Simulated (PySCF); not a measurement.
## Computed properties of Si(H)(F)(OMe)(NH2) (CH6FNOSi), SMILES CO[SiH](N)F

Si(H)(F)(OMe)(NH2) (CH₆FNOSi), SMILES CO[SiH](N)F. Coordinates come from a B3LYP-D3(BJ)/def2-SVP optimisation. This is a generated structure with no PubChem entry under its InChIKey; it may be hypothetical. Other conformers were not sampled. All values are computed for the isolated molecule unless a solvent is named; none is compared with measurement here.

**Structure.** All 27 harmonic modes at B3LYP-D3(BJ)/def2-SVP (PySCF) are real, so it is a minimum. With heavy atoms numbered as in [SiH:1]([NH2:2])([F:3])[O:4][CH3:5], the shortest bond between them is O4–C5 at 1.412 Å and the longest Si1–N2 at 1.699 Å.

**Vibrations.** The strongest infrared lines (harmonic, unscaled, degenerate partners summed) lie at 914 cm⁻¹ (261 km/mol, H 47 %, Si 35 %, F 9 %), 970 cm⁻¹ (255 km/mol, Si 44 %, H 29 %, N 20 %), 1157 cm⁻¹ (212 km/mol, O 37 %, C 31 %, H 30 %). The softest mode is at 76 cm⁻¹ and the zero-point energy is 50.2 kcal/mol.

**Electronic structure.** PBE0/def2-TZVP (PySCF) places the frontier levels at -7.96 and 0.93 eV, a gap of 8.89 eV, and gives a dipole moment of 0.98 D and a mean polarisability of 46.6 bohr³. PBE/def2-TZVP (PySCF) at the same geometry gives -6.44 and 0.09 eV, so its gap is 2.36 eV narrower. An orbital gap is neither the optical nor the fundamental gap.

**Excitations.** TDDFT-B3LYP/def2-SVPD (PySCF) has S1 at 6.90 eV (180 nm, f = 0.045, weak); the most intense of the 10 singlets computed lies at 8.04 eV (f = 0.06). T1 (TDA) is at 6.50 eV. TDDFT-PBE/def2-SVPD (PySCF) puts S1 at 6.52 eV. No vertical singlet excitation falls in the visible range (under 3.1 eV).

**NMR.** GIAO shifts at PBE0/pcSseg-1 (PySCF) (non-relativistic, atoms alike by connectivity averaged): ¹³C at 54.8 ppm against TMS; ¹H from 1.4 to 4.7 ppm against TMS; ²⁹Si at -41.5 ppm against TMS; ¹⁹F at -145.2 ppm against CFCl3.

**Solvation.** SMD-B3LYP/def2-SVP (PySCF) gives -2.4 kcal/mol in water, -3.9 kcal/mol in N,N-dimethylformamide, -2.1 kcal/mol in benzene (1 M in both phases, gas-phase geometry); of these solvents N,N-dimethylformamide holds the molecule best.
